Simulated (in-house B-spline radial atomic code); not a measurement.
RPA and G0W0 on BLYP: the protactinium ion Pa⁵⁺

Configuration [Xe] 4f14 5d10 6s2 6p6, mean-field start BLYP. Computed with a B-spline radial code for spherical atoms: all electrons, scalar-relativistic (spin-free one-electron X2C), finite nucleus, each spin shell either full or empty, empty states to l = 9 with an (l + 1/2)⁻⁴ tail; G0W0 by contour deformation at full frequency.

Without the two-electron picture change, the correlation of inner shells comes somewhat too large for so heavy an element.

Spin-orbit coupling, left out, splits p levels strongly here.

Command:
```bash
python run_gw.py task.json out
```
Settings (radii: box in bohr, nucleus in fm):
```
Z                        91
electrons                86
configuration            [Xe] 4f14 5d10 6s2 6p6
hamiltonian              x2c
method                   b88,lyp
lmax                     9
rms_radius               5.69952
spin_polarised           False
box_radius               10.43
intervals                66
```

Cost of the run: 9.2 s on 1 thread of Arm Neoverse N1, with other jobs on the host.

Energies (hartree):

| term | value |
| --- | --- |
| mean-field total | -27212.45032 |
| Hartree-Fock functional on these orbitals | -27203.50967 |
| direct second order | -8.9367 |
| second-order exchange | 2.1963 |
| SOSEX correction | 2.0798 |

(1) What is the RPA correlation energy, and what remains with SOSEX?

Quasi-particle levels (eV):

```tsv
level	occupied	mean field	Σx - vxc	Σc	QP weight	G0W0
6p	yes	-69.91	-6.00	?	?	?
5f	no	-52.66	11.70	-4.72	0.925	-45.69
```

G0W0 = mean field + (Σx - vxc) + Σc, with Σc (partial-wave tail included) taken at the quasi-particle energy. Only the outer levels were computed. Levels of low weight are left out.

(2) Where does G0W0 put 6p?

## Answers

(1) RPA gives -7.9248 hartree (-2.51 eV per electron); RPA + SOSEX gives -5.8449, and the second-order doubles -6.7404 hartree (no singles). SOSEX takes back 26 % of the RPA value.

(2) At -76.77 eV, with Σc = -0.86 eV and a quasi-particle weight of 0.925. The tabulated removal energy is 72 ± 2 eV (NIST, tabulated theory); the calculation leaves out spin-orbit coupling, Breit and QED terms, and what these don't explain is the method's own error.
